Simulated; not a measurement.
```yaml
crystal:
  periodic: [false, false, false]
  atoms:
    - {symbol: Nb, position_ang: [-0.044405, -0.955940, 0.912563]}
    - {symbol: S, position_ang: [-0.301374, 1.161006, 0.243478]}
    - {symbol: S, position_ang: [0.345789, -0.205066, -1.156041]}
basis:
  gaussian: {orbitals: def2-TZVP, initial_orbitals: start.molden}
total_charge: 1
hamiltonian: {xc: pbe}
correlation: {method: rpa}
scf: {omitted_lower_state_checks: [starts]}
```

The file start.molden holds the orbitals of an earlier run on this structure, at another level or in another basis.

```sh
$ dft run in.yaml --threads 4 --pin off --events-out ev --progress --plain --max-ram 3916MiB
```

It prints (some lines left out):

```
Functional definition: PBE
800 factors; integrals over basis functions are off by at most 6.9e-4 eV
mean field evaluation 1: about -23204.8253 eV, gradient 1.1e1 eV
mean field evaluation 2: about -23204.9368 eV, gradient 2.1e-1 eV
mean field evaluation 4: about -23204.9307 eV, gradient 8.0e-3 eV
mean field evaluation 8: about -23204.9307 eV, gradient 2.7e-6 eV
mean field -23204.93071676 eV, -852.7654749740 hartree, gradient 3.1e-6 eV, S^2 0.000000; 0 other end points of the search recorded, 0 dependent functions left out; unrestricted orbitals would lower it
mean field evaluation 16: about -23161.8716 eV, gradient 2.6e0 eV
10 core orbitals not correlated: weight in the atoms' cores, before any rotation towards them, 1.000 or more for the frozen orbitals, at most 0.000 for the correlated occupied ones
reference -23159.93236498 eV, -851.1118160471 hartree; 12, 12 occupied and 92, 92 virtual orbitals, 800 factors
Error: the energy between an occupied orbital and the lowest state that it is excited into in its spin channel is -0.3530 eV and must be positive: a state without a gap has no random-phase energy
```

(1) Can the result of this run be used?

## Answers

(1) No. The run stopped with an error. The reference has no gap: an occupied orbital lies above an empty one, and the correlation energy can't be formed.

Timing: the run behind this (3 atoms in its input) lasted 2.9 s of wall time on 4 threads of Intel Xeon Platinum 8488C. The host was shared with other jobs. The program was a development build.
